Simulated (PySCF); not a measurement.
Al2(mu-F)2(Br)4 (Al2Br4F2), SMILES [F][Al]([Br])[Br].[F][Al]([Br])[Br] (of the two monomers; the molecule is their bridged dimer), neutral, multiplicity 1.

Coordinates come from a B3LYP-D3(BJ)/def2-SVP optimisation. The isomer is the one that the SMILES or the coordinates give; other isomers of the formula were not compared.

Two levels are set side by side: TDA-PBE/def2-SVPD (PySCF) and TDA-PBE0/def2-SVPD (PySCF). Vertical, same geometry. The lowest singlet is HOMO→LUMO 99 % with PBE and HOMO→LUMO 93 % with the other functional; states are paired by order. Differences are taken from unrounded values.

| quantity | TDA-PBE |
|---|---|
| lowest singlet excitation (eV) | 5.37 |
| lowest triplet excitation (TDA) (eV) | 5.23 |
| first bright state (f over 0.05) (eV) | 5.78 |
| its oscillator strength | 0.09 |

Question: These are the TDA-PBE values. What does TDA-PBE0 give? (Estimate from the structure and the level; the computed values follow.)

Answer: 
| quantity | TDA-PBE0 | TDA-PBE minus TDA-PBE0 |
|---|---|---|
| lowest singlet excitation (eV) | 6.32 | -0.96 |
| lowest triplet excitation (TDA) (eV) | 6.05 | -0.82 |
| first bright state (f over 0.05) (eV) | 6.44 | -0.66 |
| its oscillator strength | 0.05 | 0.03 |

Functionals without exact exchange tend to place singlet excitations lower, as here. Differences between two approximate levels are no errors against the true value.

Rough cost on one machine, each run with all the roots and properties that it gave: TDA-PBE0 against TDA-PBE about 3 times.
